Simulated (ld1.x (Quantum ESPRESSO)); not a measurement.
**lithium: TM pseudisation with LDA (PZ), scalar-relativistic reference atom.**

The input file (ld1.x (Quantum ESPRESSO) 7.5):

```
&input
   title='Li', zed=3., rel=1, dft='PZ', iswitch=3,
   config='[He] 2s0 2p0',
   nld=2, rlderiv=4.55, eminld=-6.0, emaxld=5.0, deld=0.02
 /
 &inputp
   pseudotype=2, tm=.true., lloc=-1, rcloc=3.35,
   nlcc=.false.,
   file_pseudopw='Li.UPF', file_wfcaegen='ae.wfc', file_wfcncgen='nc.wfc', file_beta='beta', file_chi='chi'
 /
2
1S  1  0   2.00   0.00  0.60  0.60  0.0
2P  2  1   0.00   0.00  4.20  4.20  0.0
 &test
   configts(1)='1s2 2s0 2p0'
 /
```

Command:

```bash
ld1.x < Li.in > Li.out
```

Output (shortened: banner, matrices, multipoles, cross overlaps and the repeated all-electron block are left out):

```
Program LD1 v.7.5
     --------------------------- All-electron run ----------------------------

     Li
     scalar relativistic calculation

     atomic number is  3.00
     dft =PZ   lsd =0 sic =0 latt =0  beta=0.20 tr2=1.0E-14
     Exchange-correlation= PZ
                           (   1   1   0   0   0   0   0)
     mesh =1017 r(mesh) =  99.62247 a.u. xmin = -7.00 dx = 0.01250
     1 Ry =  13.60569312 eV, c = 137.03599908

     n l     nl                  e(Ry)          e(Ha)          e(eV)
     1 0     1S 1( 2.00)        -4.3796        -2.1898       -59.5880
     2 0     2S 1( 0.00)        -0.4799        -0.2400        -6.5296
     2 1     2P 1( 0.00)        -0.3359        -0.1680        -4.5703

     final scf error:  2.9E-15 reached in  12 iterations

     Etot =     -14.284634 Ry,      -7.142317 Ha,    -194.352341 eV

     Ekin =      14.115740 Ry,       7.057870 Ha,     192.054433 eV
     Encl =     -31.829332 Ry,     -15.914666 Ha,    -433.060120 eV
     Eh   =       6.487709 Ry,       3.243854 Ha,      88.269774 eV
     Exc  =      -3.058751 Ry,      -1.529376 Ha,     -41.616428 eV

     normalization and overlap integrals

     s(1S/1S) =  1.000000  <r> =   0.5848  <r2> =    0.4683  r(max) =   0.3638
     s(2S/2S) =  1.000000  <r> =   3.2818  <r2> =   12.8465  r(max) =   2.6219
     s(2P/2P) =  1.000000  <r> =   3.5530  <r2> =   15.7222  r(max) =   2.6219

     ------------------------ End of All-electron run ------------------------

     --------------------- Generating NC pseudopotential ---------------------

      Generating local potential from pseudized AE potential:
      Matching radius rcloc =   3.3500

      Local pseudo, rcloc= 3.325 Estimated cut-off energy=     2.04 Ry

      Wfc   1S  rcut= 0.607  Using Troullier-Martins method

      Wfc   2P  rcut= 4.164  Using Troullier-Martins method

       Warning: n=1, l=0 expected 0 nodes, found 1
       Setting wfc to zero for this iteration
       (This warning will only be printed once per wavefunction)

     ------------------- End of pseudopotential generation -------------------

     Computing logarithmic derivative in   4.57294
     Computing logarithmic derivative in   4.57294
     Computing the partial wave expansion
     R is outside the sphere for l=    0 j= 0.00
     R is outside the sphere for l=    1 j= 0.00

     ---------------------- Testing the pseudopotential ----------------------

     Li
     scalar relativistic calculation

     atomic number is  3.00   valence charge is  3.00
     dft =PZ   lsd =0 sic =0 latt =0  beta=0.20 tr2=1.0E-14
     mesh =1017 r(mesh) =  99.62247 xmin = -7.00 dx = 0.01250

     n l     nl             e AE (Ry)        e PS (Ry)    De AE-PS (Ry)
     1 0     1S   1( 2.00)       -4.37964       -4.37971        0.00007
     2 0     2S   1( 0.00)       -0.47992       -0.41291       -0.06700  !
     2 1     2P   1( 0.00)       -0.33591       -0.33591        0.00000

     eps = 1.8E-17  iter =  4

     Etot =     -14.284634 Ry,      -7.142317 Ha,    -194.352341 eV
     Etotps =   -14.242535 Ry,      -7.121267 Ha,    -193.779556 eV

     Ekin =      13.130400 Ry,       6.565200 Ha,     178.648191 eV
     Encl =     -12.290485 Ry,      -6.145243 Ha,    -167.220572 eV
     Ehrt =       6.435086 Ry,       3.217543 Ha,      87.553810 eV
     Ecxc =      -3.027081 Ry,      -1.513541 Ha,     -41.185536 eV
     Epseu=     -18.490454 Ry,      -9.245227 Ha,    -251.575448 eV

     ---------------------- End of pseudopotential test ----------------------
```

Generation and configuration tests took about 0.67 s on one core of a shared server CPU.
